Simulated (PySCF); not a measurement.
Precursor series Zn OH-N(CH3)2. Isolated molecules, 0 K electronic values unless said otherwise. One relaxed conformer stands for each flexible species; it need not be the lowest.

The HOMO–LUMO gap from two functionals at the same geometries (BP86-D3(BJ)/def2-SVP), both in PySCF: PBE-D3(BJ)/def2-TZVP and TPSSh-D3(BJ)/def2-TZVP. 

| species | TPSSh-D3(BJ)/def2-TZVP (eV) |
|---|---|
| 0 of 2 OH replaced by N(CH3)2 ([Zn(OH)2]) | 5.96 |
| 1 of 2 OH replaced by N(CH3)2 | 4.16 |
| 2 of 2 OH replaced by N(CH3)2 | 4.47 |

Q: What does PBE-D3(BJ)/def2-TZVP give for each?

A: 
- 0 of 2 OH replaced by N(CH3)2 ([Zn(OH)2]): 4.71
- 1 of 2 OH replaced by N(CH3)2: 3.10
- 2 of 2 OH replaced by N(CH3)2: 3.41
Over these rows, drawn at random from the members with no instability flagged (it was tested for open shells, ions and some series alone), PBE minus TPSSh-D3(BJ): mean -1.12 eV, from -1.25 eV to -1.06 eV.
